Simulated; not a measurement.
Values are calculated unless marked as measured or tabulated.
All-electron atom: the cerium ion Ce+ in [Kr] 4d10 4f1 5s1.75 5p6 5d2.25 (fractional occupations, a model configuration).

Level of theory: Dirac Kohn-Sham, LDA (Slater exchange, Perdew-Zunger correlation), spin-unpolarised, spherical densities, finite nucleus; open shells are shared between the two j in proportion to 2j + 1; Fermi nuclear charge, rms radius 4.8771 fm (a radial shooting solver on a logarithmic mesh with Libxc functionals).

Energy parts (hartree):
| part | energy |
|---|---|
| total | -8857.6056 |
| kinetic | 9499.5704 |
| electron-nucleus | -21570.3098 |
| Hartree | 3416.4340 |
| exchange-correlation | -203.3002 |

Orbitals (lengths in bohr, moments of r in powers of bohr; <r^-3> diverges for s and p1/2; r(max) is where P^2 peaks; r(90%) holds 90 % of the orbital's charge):
orbital,occ.,eigenvalue (hartree),r(max),<r^-3>,<r^4>,r(90%),small-component weight
1s1/2,2,-1477.142,0.01575,-,1.781e-06,0.0443,4.60e-02
2s1/2,2,-236.6111,0.08930,-,0.0002930,0.163,9.99e-03
2p1/2,2,-223.5207,0.06799,-,0.0001841,0.145,1.00e-02
2p3/2,4,-207.1294,0.07325,7081,0.0002295,0.153,9.44e-03
3s1/2,2,-51.07577,0.2551,-,0.01198,0.410,3.06e-03
3p1/2,2,-45.51684,0.2417,-,0.01113,0.403,3.00e-03
3p3/2,4,-42.29750,0.2532,1428,0.01315,0.420,2.84e-03
3d3/2,4,-32.53511,0.2032,234.3,0.01006,0.394,2.72e-03
3d5/2,6,-31.84300,0.2064,213.1,0.01060,0.399,2.67e-03
4s1/2,2,-10.46402,0.5934,-,0.3069,0.917,9.49e-04
4p1/2,2,-8.39900,0.6025,-,0.3596,0.955,8.83e-04
4p3/2,4,-7.70235,0.6272,309.7,0.4234,0.995,8.27e-04
4d3/2,4,-4.30452,0.6478,42.16,0.6533,1.11,6.83e-04
4d5/2,6,-4.18248,0.6559,37.97,0.6884,1.13,6.68e-04
5s1/2,1.75,-1.66436,1.368,-,9.852,2.18,2.14e-04
5p1/2,2,-1.09755,1.495,-,16.67,2.49,1.70e-04
5p3/2,4,-0.99472,1.564,45.25,20.34,2.62,1.55e-04
4f5/2,0.428571,-0.38845,0.7055,4.358,7.122,1.88,3.45e-04
4f7/2,0.571429,-0.37609,0.7103,4.236,7.546,1.90,3.40e-04
6s1/2,0,-0.29385,3.550,-,482.4,5.79,3.23e-05
5d3/2,0.9,-0.28739,2.154,2.826,148.4,4.31,6.53e-05
5d5/2,1.35,-0.27941,2.193,2.498,160.0,4.40,6.28e-05
6p1/2,0,-0.19116,4.313,-,1110,7.14,2.18e-05
6p3/2,0,-0.18043,4.510,4.794,1302,7.43,2.04e-05

The highest occupied level is 5d5/2 at -7.603 eV. The configuration is held as typed, so some empty levels lie below it. The electron density at the nucleus is 3.813e+05 e/bohr^3. The density falls to 0.001 e/bohr^3 at r = 4.42 bohr. Summed over all electrons, <r^2> = 60.03 bohr^2, which gives a Langevin (diamagnetic) susceptibility term of -47.5 x 10^-6 cm^3/mol.

Cost: the run behind this took 0.15 s (wall time) on one thread (processor not recorded).
